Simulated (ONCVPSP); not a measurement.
**PBE ONCV dataset for protactinium (Pa), scalar-relativistic all-electron reference.**

ONCVPSP 4.0.1 input, shortened (lines: element, Z, core and valence counts, functional; n l f; lmax; l rc ep ncon nbas qcut; lloc lpopt rc5 dvloc0; l nproj debl; icmod fcfact rcfact), PBE, scalar-relativistic:

```
  Pa 91.00   12    7        4      upf
    1    0    2.00
    2    0    2.00
    2    1    6.00
    3    0    2.00
    3    1    6.00
    3    2   10.00
    4    0    2.00
    4    1    6.00
    4    2   10.00
    4    3   14.00
    5    0    2.00
    5    1    6.00
    5    2   10.00
    5    3    2.00
    6    0    2.00
    6    1    6.00
    6    2    1.00
    7    0    1.00
    7    1    1.00
    3
    0    2.45    0.00    4    7    6.10
    1    2.85    0.00    4    9    4.40
    2    1.45    0.00    4    9   10.70
    3    1.35    0.00    3    6    7.70
    4    5    1.15    1.00
    0    2    3.80
    1    2    3.90
    2    2    1.20
    3    2    2.00
    3    6.00    1.00
```

What the tests gave:

```json
{
 "Ghost test": "ghosts flagged at negative energy: s at -261.8 eV, p at -56.4 eV; no localised positive-energy state flagged; a true bound ghost makes a file unfit for plane-wave use",
 "Largest excitation error": "+87 meV (all-electron minus pseudo) for 5d10 5f1 6s2 6p6 6d2 7s2 7p0, out of 4 test configurations",
 "rms error of d²Exc/dni dnj": "2.42 mHa without and 1.89 mHa with the model core"
}
```

Generation and tests took about 7.3 s on one core of a shared server CPU.
